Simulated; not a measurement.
Calculated with an electronic-structure code (gas phase, PBE0-D4/def2-TZVP geometries, no zero-point term in ΔE). CBS: MP2 limit from def2 TZ/QZ plus the TZ coupled-cluster correction, frozen cores. This one scheme is used for every species. Functionals use def2-TZVPP. B3LYP here is the variant with VWN-RPA as its local correlation; programs differ in this. def2 core potentials past Kr. For In outer-core shells are correlated without core-valence functions, which leaves a few kJ/mol of doubt a bond. Each species was taken in one conformer, which may not be the lowest.

Consider the ligand exchange at the In–N bond: `C[CH2][In]([NH2])[SH]` + dimethylamine → `C[CH2][In]([SH])[N](C)C` + NH₃.

CCSD(T)/CBS gives -0.3 kcal/mol.

(1) Another level gave -0.4 kcal/mol. Which?
A. B3LYP/def2-TZVPP
B. HF/def2-TZVPP
C. CCSD(T)/def2-TZVPP
D. ωB97M-V/def2-TZVPP

Largest T1 diagnostic among the species: 0.014.

Results:

(1) C. CCSD(T)/def2-TZVPP -0.4, ωB97M-V 1.2, HF/def2-TZVPP 5.0, B3LYP 2.8 kcal/mol.

The D4 term adds −2.4 kcal/mol with B3LYP and −1.5 kcal/mol with PBE0; it sums over pairs of atoms, weighted by their polarisabilities, and B3LYP, whose exchange is more repulsive, gets the larger term. In def2-TZVPP, CCSD(T) changes the Hartree–Fock value by −5.4 kcal/mol (the triples alone add −1.0 kcal/mol) and MP2 changes it by −6.0 kcal/mol.

CCSD(T)/CBS has its own doubt, a few kJ/mol and more with outer-core shells, so smaller differences from it don't rank the levels.

Wall times of runs on species here (4 to 19 atoms): PBE0-D4/def2-TZVPP single point (4 runs), 0.46 to 13 s each on 2 threads, plus one NVIDIA H100 GPU for 2 of the runs; PBE0-D4/def2-TZVP relaxation (4 runs), 2.4 s to 3.4 min each on 2 threads, plus one NVIDIA H100 GPU for 2 of the runs. The processor was AMD EPYC 7R13 (where recorded). Some hosts and some GPUs were shared with other jobs. The program was a development build.
